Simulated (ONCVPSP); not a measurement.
**Cutoff test, mendelevium (Md), ONCV**

```json
{
  "Element": "Md",
  "Generator": "ONCVPSP 4.0.1",
  "Type": "optimised norm-conserving Vanderbilt (ONCV)",
  "Functional": "PBE",
  "Relativity": "scalar-relativistic",
  "Frozen core": "[Xe] 4f14 5d10",
  "Valence charge": "23",
  "Reference configuration": "5f13 6s2 6p6 7s1 (charge +1)",
  "Partial waves": "6s+7s: rc 1.85 bohr, ncon 4, nbas 7, qcut 7.6 1/bohr, 2 projectors; 6p: rc 2.25 bohr, ncon 3, nbas 7, qcut 6.7 1/bohr, 3 projectors, debl 2.1 Ha; d scattering state at 0.28 Ha: rc 1.85 bohr, ncon 3, nbas 6, qcut 4.8 1/bohr, 2 projectors, debl 3 Ha; 5f: rc 1.25 bohr, ncon 3, nbas 8, qcut 15.5 1/bohr, 1 projector",
  "Local potential": "polynomial inside 1.25 bohr (lpopt 5, dvloc0 6 Ha)",
  "Core correction": "Teter function, fcfact 2.25, rcfact 1.55"
}
```

In the d channel the program set the typed energies aside and used 0.050, 3.050 Ha.

Problem. For each optimised wave give the share of its norm inside rc, the residual kinetic energy above qcut (Ha) and the cutoffs (Ha) for errors of 10, 1, 0.1 and 0.01 mHa per electron.

Solution.

```csv
wave,norm inside rc,residual KE,10 mHa,1 mHa,0.1 mHa,0.01 mHa
6s,0.930,3.5e-07,15.0,19.0,22.2,24.9
7s,0.055,1.9e-07,12.2,17.3,21.4,24.6
6p,0.887,1.1e-07,5.3,12.3,15.8,18.3
p projector 2,0.106,2.0e-07,5.1,12.7,16.3,18.9
p projector 3,0.127,3.3e-06,10.0,15.9,19.2,21.9
d projector 1,0.079,4.6e-05,4.1,6.0,7.8,33.3
d projector 2,0.102,1.1e-03,7.4,11.5,24.6,45.1
5f,0.714,1.8e-08,66.8,80.2,91.4,100.4
```

The occupied waves need 80 Ha and 91 Ha for 1 and 0.1 mHa. Note: no bound ghost flagged; GHOST(+) flagged for s at 100.5 eV, p at 281.8 eV.

Time and hardware: the ONCVPSP run behind this took 5.7 s of wall time on one thread (processor not recorded).
